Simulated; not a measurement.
Compare A (`C[CH2][AlH][OH]`) with its isomer B (`CC[O][AlH2]`).

Program: an electronic-structure code. Geometries: PBE0-D4/def2-TZVP. ΔE: electronic, gas phase. CCSD(T)/CBS is the MP2 limit (def2-TZVPP, def2-QZVPP) plus CCSD(T) − MP2 in def2-TZVPP, frozen cores. Functionals use def2-TZVPP. B3LYP here is the variant with VWN-RPA as its local correlation; programs differ in this. One conformer a species, not always the lowest.

A:

```xyz
11

C     1.359    0.323   -0.062
C    -0.054    0.860   -0.284
Al   -1.521   -0.384    0.080
O    -1.216   -1.973    0.604
H     1.566   -0.545   -0.695
H     2.127    1.071   -0.286
H     1.514    0.007    0.973
H    -0.168    1.214   -1.317
H    -0.220    1.758    0.327
H    -3.051   -0.014   -0.079
H    -0.335   -2.318    0.739
```

B:

```xyz
11

C    -0.7991    0.3949    1.3689
C    -0.5460   -0.5438    0.2107
O    -0.0861    0.1582   -0.9131
Al    1.3605    0.1519   -1.7805
H    -1.5133    1.1695    1.0820
H    -1.2041   -0.1514    2.2246
H     0.1270    0.8836    1.6824
H    -1.4776   -1.0561   -0.0590
H     0.1716   -1.3211    0.5110
H     2.5191   -0.8288   -1.3229
H     1.4482    1.1431   -3.0041
```

(1) Which is lower in electronic energy at CCSD(T)/CBS, and by how much? (Estimate.)

(2) Give E(B) − E(A) in kcal/mol with PBE0-D4, CCSD/def2-TZVPP, B3LYP, CCSD(T)/def2-SVP, B3LYP-D4, B2PLYP, MP2/def2-TZVPP. (Estimate.)

(3) Does the order hold for the free energy at 298.15 K (harmonic terms from PBE0-D4)? (An estimate is asked.)

Largest T1 diagnostic: 0.012.

Results:

(1) The calculation gave: A, by 18.0 kcal/mol.

(2) The program gave: PBE0-D4 17.3, CCSD/def2-TZVPP 16.7, B3LYP 15.9, CCSD(T)/def2-SVP 12.3, B3LYP-D4 15.9, B2PLYP 16.6, MP2/def2-TZVPP 18.6. None reverses the order clearly.

(3) Computed: Yes: G(B) − G(A) = +17.4 kcal/mol, for one conformer each. Modes under 60 cm⁻¹, often nearly free rotors, make the harmonic entropy too high.

In def2-TZVPP, CCSD(T) changes the Hartree–Fock value by +4.2 kcal/mol (the triples alone add +0.3 kcal/mol) and MP2 changes it by +5.9 kcal/mol. Leaving LDA and LC-ωPBE aside and taking each functional with its dispersion term where it has one, the values, not all of them listed here, spread over 3.2 kcal/mol, from B97M-V to PBE-QIDH. LDA lies −0.8 kcal/mol from PBE without D4.

Wall-clock times of runs on species here (11 atoms): PBE0-D4/def2-TZVPP single point (2 runs), 2.2 to 3.9 s each; CCSD(T)/def2-SVP single point (2 runs), 3 to 6 s each; B97M-V/def2-TZVPP single point (2 runs), 5.5 to 15 s each; MP2/def2-QZVPP single point (2 runs), 17 to 35 s each; CCSD(T)/def2-TZVPP single point (2 runs), 38 s to 2.6 min each; PBE0-D4/def2-TZVP vibrational analysis (2 runs), 1.8 to 3.3 min each. They ran on 2 threads (processor not recorded). The program was a development build.
